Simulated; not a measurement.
Basis-set extrapolation for CH$_{6}$O$_{2}$SSi, SMILES `CO[SiH](O)S` (PBE0-D4/def2-TZVP geometry, frozen core, the Gaussian-basis code of the program). Multiplicity 1, RHF reference.

|  | def2-TZVPP | def2-QZVPP |
| --- | --- | --- |
| HF | -877.788439 | -877.818637 |
| MP2 correlation | -0.948081 | -1.024250 |
| CCSD(T) correlation | -1.029201 | not run |

Energies in hartree. Use E(X) = E(∞) + A·exp(−7.88·√X) for Hartree–Fock and E(X) = E(∞) + B·X^(−2.97) for correlation, with X = 3 and 4, and add CCSD(T) minus MP2 of the smaller set to the MP2 limit.

Problem. What is the CCSD(T) energy at the basis-set limit?

Solution. HF limit: -877.818637 + (-0.030198) × 0.13774 = -877.82280. MP2 limit: -1.024250 + (-0.076169) × 0.74074 = -1.08067. Higher-order term: -1.029201 − (-0.948081) = -0.08112. Total: -878.98459 hartree, 438.3 kJ/mol below CCSD(T)/def2-TZVPP.

Wall-clock times of runs on this molecule (11 atoms): PBE0-D4/def2-TZVPP single point, 3.6 s; CCSD(T)/def2-TZVPP single point, 3.3 min. They ran on 4 threads of Arm Neoverse V1. The hosts were shared, and the program was a development build.
